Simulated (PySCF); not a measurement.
Compound: CH8BPSi.
SMILES with atom numbers: `[CH3:1][BH:2][PH:3][SiH3:4]` (hydrogens: H5, H6, H7 on C1; H8 on B2; H9 on P3; H10, H11, H12 on Si4)

Computed with PBE0-D3(BJ)/def2-SVP geometry optimisation, gas phase in PySCF 2.14.0.

Entries marked ? are missing. Bonds in one row agree within 0.01 Å.

```json
{"coordinate": "C1–B2", "value": "?"}
{"coordinate": "B2–P3", "value": "?"}
{"coordinate": "P3–Si4", "value": "2.244 Å"}
{"coordinate": "C1–H5, C1–H6, C1–H7", "value": "1.103 Å"}
{"coordinate": "B2–H8", "value": "1.213 Å"}
{"coordinate": "P3–H9", "value": "1.423 Å"}
{"coordinate": "Si4–H10, Si4–H11, Si4–H12", "value": "1.493 Å"}
{"coordinate": "B2–C1–H5", "value": "?"}
{"coordinate": "B2–C1–H6", "value": "?"}
{"coordinate": "B2–C1–H7", "value": "?"}
{"coordinate": "H5–C1–H6", "value": "108.4°"}
{"coordinate": "H5–C1–H7", "value": "109.1°"}
{"coordinate": "H6–C1–H7", "value": "104.9°"}
{"coordinate": "C1–B2–P3", "value": "124.9°"}
{"coordinate": "C1–B2–H8", "value": "119.8°"}
{"coordinate": "P3–B2–H8", "value": "?"}
{"coordinate": "B2–P3–Si4", "value": "102.8°"}
{"coordinate": "B2–P3–H9", "value": "104.4°"}
{"coordinate": "Si4–P3–H9", "value": "?"}
{"coordinate": "P3–Si4–H10", "value": "114.1°"}
{"coordinate": "P3–Si4–H11", "value": "109.3°"}
{"coordinate": "P3–Si4–H12", "value": "106.1°"}
{"coordinate": "H10–Si4–H11", "value": "108.4°"}
```

Task: Estimate the withheld lengths and angles.

Result: 
- C1–B2 = 1.562 Å, drawn single (sp3 carbon bound to boron to three-coordinate boron); 0.04 Å below the sum of covalent radii, 1.60 Å.
- B2–P3 = 1.878 Å, drawn single (three-coordinate boron to three-coordinate phosphorus); 0.03 Å below the sum of covalent radii, 1.91 Å.
- B2–C1–H5 = 115.9°, at the sp3 carbon bound to boron; the outer atoms are 2.268 Å apart.
- B2–C1–H6 = 108.0°, at the sp3 carbon bound to boron; the outer atoms are 2.174 Å apart.
- B2–C1–H7 = 110.0°, at the sp3 carbon bound to boron; the outer atoms are 2.200 Å apart.
- P3–B2–H8 = 115.1°, at the three-coordinate boron; the outer atoms are 2.633 Å apart.
- Si4–P3–H9 = 102.8°, at the three-coordinate phosphorus; the outer atoms are 2.912 Å apart.

Radii are Cordero's, carbon taken as 0.76, 0.73 or 0.69 Å for four, three, and two or fewer neighbours.

Whether it is a minimum is left open (no frequencies). The numbers are those of one conformer (C1–B2–P3–Si4 -137°).

Run time: the PBE0-D3(BJ)/def2-SVP geometry optimisation behind this (12 atoms in its input) took 42 s (wall time) on one thread (processor not recorded).
